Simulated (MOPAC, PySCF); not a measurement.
C₆H₁₈InN₃, SMILES `[N](C)([In]([N](C)C)[N](C)C)C`, neutral singlet in the gas phase. 

Z-matrix (Å, degrees):
```
In
N 1 2.0494
C 2 1.4439 1 121.73
H 3 1.1012 2 111.21 1 -19.91
H 3 1.1107 4 107.00 2 121.48
H 3 1.1132 4 107.51 5 113.91
C 2 1.4439 3 113.47 4 177.54
H 7 1.1012 2 111.36 3 -179.09
H 7 1.1109 8 107.16 2 -121.95
H 7 1.1129 8 107.22 9 -113.86
N 1 2.0495 2 119.55 3 -5.20
C 11 1.4439 1 122.35 2 -37.90
H 12 1.1012 11 111.36 1 18.50
H 12 1.1109 13 107.16 11 -121.95
H 12 1.1129 13 107.22 14 -113.86
C 11 1.4439 12 113.46 13 -179.10
H 16 1.1012 11 111.21 12 177.56
H 16 1.1107 17 107.00 11 121.48
H 16 1.1132 17 107.51 18 113.91
N 1 2.0496 2 119.56 3 161.24
C 20 1.4439 1 121.73 2 -5.32
H 21 1.1012 20 111.21 1 -20.03
H 21 1.1107 22 107.00 20 121.47
H 21 1.1133 22 107.51 23 113.91
C 20 1.4439 21 113.46 22 177.53
H 25 1.1012 20 111.35 21 -179.08
H 25 1.1109 26 107.15 20 -121.95
H 25 1.1129 26 107.22 27 -113.86
```
Charge 0, multiplicity 1.

All levels are single points at this geometry (B3LYP-D3(BJ)/def2-SVP); Pople sets use spherical d functions. Orbital energies aren't observables, and empty levels follow the basis.

| level | HOMO (eV) | LUMO (eV) | gap (eV) | dipole (D) | vertical IE, Delta-SCF (eV) |
|---|---|---|---|---|---|
| M06-2X/def2-TZVP in PySCF | -6.96 | -0.35 | 6.60 | 0.80 | 7.56 |
| PBE-D3(BJ)/def2-TZVP in PySCF | -4.41 | -1.76 | 2.65 | 0.52 | – |
| B3LYP/LANL2DZ in PySCF | -5.06 | -0.66 | 4.40 | 1.07 | – |
| AM1 in MOPAC | -8.42 | -1.27 | 7.15 | 0.70 | – |
| PM3 in MOPAC | -8.25 | -1.66 | 6.59 | 0.48 | – |
| PM6 in MOPAC | -7.67 | 0.73 | 8.40 | 1.55 | – |
